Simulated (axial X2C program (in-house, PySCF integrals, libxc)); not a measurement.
# Testing model relations on LiRa

A bond curve at the PBE0 level, two-component, was computed with an in-house all-electron X2C program for linear molecules (integrals from PySCF) (basis Ra dyall-cv3z [15s17p11d7f1g], Li dyall-cv3z [7s8p2d] (cores contracted in-house)) for the state Ω = 1/2 (⟨Sz⟩ = 0.50, ⟨Lz⟩ = 0.00 at PBE0). Its fit gives Re = 3.8632 Å, ωe = 158.2 cm⁻¹, ωexe = 1.9 cm⁻¹ and αe = 2.385e-03 cm⁻¹; the masses are 226.0254 and 7.0160 u. Two-component means X2C with spin–orbit coupling and atomic mean-field Coulomb and Gaunt terms.

(1) Find the reduced mass, Be and the force constant.

(2) Estimate the centrifugal constant by the Kratzer relation.

(3) Estimate De from a Morse curve and compare with the computed well depth of 0.309 eV to Ra + Li.

(4) Where do the fundamental and the first overtone lie?

(5) A Morse curve ties αe to the other constants (Pekeris). How well does that hold?

Occupations by symmetry block were frozen at the best pattern of an incomplete PBE0 search. Dissociation energies refer to the lowest single-determinant-based atoms at the same level and basis. Density functionals use the spin component along the axis (collinear).

## Answers

(1) From the PBE0 values: μ = 6.8048 u. Be = 16.8576/(μ Re²) = 0.166 cm⁻¹. k = 5.8918×10⁻⁷ μ ωe² = 0.1 mdyn/Å.

(2) D = 4Be³/ωe² = 7.31e-07 cm⁻¹.

(3) De(Morse) = ωe²/(4ωexe) = 0.408 eV against 0.309 eV computed, a ratio of 1.32. The extrapolation overshoots: the well softens faster than a Morse curve, or the lowest atomic limit lies below the one to which the curve heads.

(4) ν(1←0) = ωe − 2ωexe = 154.4 cm⁻¹; ν(2←0) = 2ωe − 6ωexe = 305.0 cm⁻¹.

(5) αe(Morse) = 6Be²/ωe × (√(ωexe/Be) − 1) = 2.491e-03 cm⁻¹; the PBE0 curve gives 2.385e-03 cm⁻¹, a ratio of 1.04.

The calculation behind this (2 atoms in its input) took 13 s of wall time on one thread of Arm Neoverse V1. The host was shared, so the time is rough.
